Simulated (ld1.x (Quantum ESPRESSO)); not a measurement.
# At: RRKJ pseudisation with PBE, scalar-relativistic reference atom.

Input for ld1.x (Quantum ESPRESSO) 7.5:

```
&input
   title='At', zed=85., rel=1, dft='PBE', iswitch=3,
   config='[Xe] 4f14 5d10 6s2 6p5',
   nld=2, rlderiv=2.45, eminld=-3.0, emaxld=5.0, deld=0.02
 /
 &inputp
   pseudotype=2, tm=.false., lloc=0,
   nlcc=.true.,
   file_pseudopw='At.UPF', file_wfcaegen='ae.wfc', file_wfcncgen='nc.wfc', file_beta='beta', file_chi='chi'
 /
2
6P  2  1   5.00   0.00  2.25  2.25  0.0
6S  1  0   2.00   0.00  1.85  1.85  0.0
 &test
   configts(1)='6s2 6p5'
 /
```

Command:

```bash
ld1.x < At.in > At.out
```

Output (shortened: banner, matrices, multipoles, cross overlaps and the repeated all-electron block are left out):

```
[... start of the log left out ...]
     s(3S/3S) =  1.000000  <r> =   0.1659  <r2> =    0.0315  r(max) =   0.1526
     s(3P/3P) =  1.000000  <r> =   0.1685  <r2> =    0.0329  r(max) =   0.1545
     s(4S/4S) =  1.000000  <r> =   0.3632  <r2> =    0.1488  r(max) =   0.3438
     s(4P/4P) =  1.000000  <r> =   0.3884  <r2> =    0.1713  r(max) =   0.3614
     s(3D/3D) =  1.000000  <r> =   0.1528  <r2> =    0.0273  r(max) =   0.1265
     s(5S/5S) =  1.000000  <r> =   0.7885  <r2> =    0.6956  r(max) =   0.7370
     s(5P/5P) =  1.000000  <r> =   0.8950  <r2> =    0.9011  r(max) =   0.8248
     s(4D/4D) =  1.000000  <r> =   0.4064  <r2> =    0.1903  r(max) =   0.3706
     s(4F/4F) =  1.000000  <r> =   0.4177  <r2> =    0.2071  r(max) =   0.3270
     s(5D/5D) =  1.000000  <r> =   1.1226  <r2> =    1.4476  r(max) =   0.9703
     s(6S/6S) =  1.000000  <r> =   1.9533  <r2> =    4.3023  r(max) =   1.7029
     s(6P/6P) =  1.000000  <r> =   2.6349  <r2> =    7.9908  r(max) =   2.1866

     ------------------------ End of All-electron run ------------------------

     --------------------- Generating NC pseudopotential ---------------------

      Generating local pot.: lloc=0, matching radius rcloc =   1.8500

      Computing core charge for nlcc:

       r > 1.56 : true rho core
       r < 1.56 : rho core = a sin(br)/r    a=   7.37  b=   1.73

      Integrated core pseudo-charge :   8.63

      Wfc   6P  rcut= 2.242  Estimated cut-off energy=       34.65 Ry
     l=   1 Node at 0.58120528
      This function has    1 nodes for 0 < r <    2.242

 %%%%%%%%%%%%%%%%%%%%%%%%%%%%%%%%%%%%%%%%%%%%%%%%%%%%%%%%%%%%%%%%%%%%%%%%%%%%%%
     Error in routine compute_phi (1):
     phi has nodes before r_c
 %%%%%%%%%%%%%%%%%%%%%%%%%%%%%%%%%%%%%%%%%%%%%%%%%%%%%%%%%%%%%%%%%%%%%%%%%%%%%%

     stopping ...
```

The run stopped because the RRKJ expansion in Bessel functions gave a pseudo-wave with a node inside its radius.

The run took about 0.14 s on one core of a shared server CPU.
